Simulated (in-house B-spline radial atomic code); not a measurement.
Checks on a self-consistent run for Rf4+, [Xe] (4f5/2)6 (4f7/2)7 5d10 5f14 6s2 6p6 7s1. Level of theory: Dirac-Hartree-Fock, average of the jj configuration, Fermi nucleus of rms radius 5.95324 fm; calculated with a radial B-spline atomic code at the basis-set limit.

```
orbital  q       ε (Eh)     <1/r>         <r²>  small-component weight
  1s1/2  2  -5811.84840   155.764  0.000181325                 0.17074
  2s1/2  2  -1150.52121   40.6526   0.00261132                0.041337
  2p1/2  2  -1114.01523   40.7526   0.00174123                0.041654
  2p3/2  4   -849.52717   26.2973   0.00289115                0.033142
  3s1/2  2   -307.26518   14.5206    0.0170242                0.014436
  3p1/2  2   -290.42223   14.4515    0.0150847                 0.01443
  3p3/2  4   -226.99862   10.6224    0.0210381                0.011941
  3d3/2  4   -201.21256   10.5008    0.0155864                 0.01179
  3d5/2  6   -189.44040   9.84328    0.0171185                0.011224
  4s1/2  2    -87.53664    6.2209    0.0768346               0.0054879
  4p1/2  2    -79.60480   6.11899    0.0754131               0.0053968
  4p3/2  4    -61.74438   4.84165    0.0994264               0.0044945
  4d3/2  4    -49.39355   4.66669    0.0957937               0.0042607
  4d5/2  6    -46.17818   4.43023     0.103024               0.0040422
  4f5/2  6    -30.02706   4.19927    0.0905162               0.0036843
  4f7/2  7    -29.10415   4.09387     0.095456               0.0035676
  5s1/2  2    -22.91371   2.82493     0.309629               0.0019327
  5p1/2  2    -19.46092   2.71516     0.327238               0.0018287
  5p3/2  4    -14.66750   2.23033     0.429291               0.0014796
  5d3/2  4     -9.55327   2.01513     0.506704                 0.00125
  5d5/2  6     -8.81690   1.91874     0.547732               0.0011671
  5f5/2  6     -2.90900   1.49853     0.890839              0.00075192
  5f7/2  8     -2.77146   1.47148     0.942606              0.00074112
  6s1/2  2     -5.05778   1.20706      1.42835              0.00050608
  6p1/2  2     -3.83825   1.10558      1.67479              0.00043586
  6p3/2  4     -2.92624  0.893537      2.35237              0.00030587
  7s1/2  1     -1.52133  0.494266        7.378              0.00010285
```

Electron-electron repulsion V_ee = 13323.7752 hartree.

Problem. What total energy follows from the eigenvalues?

Solution. The eigenvalues count the repulsion twice, so E = Σqε - V_ee = -25340.713 - 13323.775 = -38664.488 hartree; the run printed -38664.488.

Problem. Does the Dirac virial theorem hold?

Solution. For a point nucleus E = -2c²Σq·w, with w the small-component weight. Here Σq·w = 1.0272 and c = 137.0360, so the ratio E/(-2c²Σq·w) is 1.002159; the finite nucleus accounts for the departure from 1.

Problem. What diamagnetic shielding (Lamb formula) and susceptibility (Langevin formula) do the radii give?

Solution. σ = (α²/3)Σq<1/r> = 993.203/(3·137.036²) = 17630 ppm, and χ = -0.79199×10⁻⁶·Σq<r²> = -37.57×10⁻⁶ cm³/mol with Σq<r²> = 47.433 bohr². Both are non-relativistic formulas without the paramagnetism of open shells; for so heavy an element the full relativistic shielding is larger by tens of per cent and can be twice as large.

Timing: the run behind this took 1.8 s (wall time) on one thread (processor not recorded).
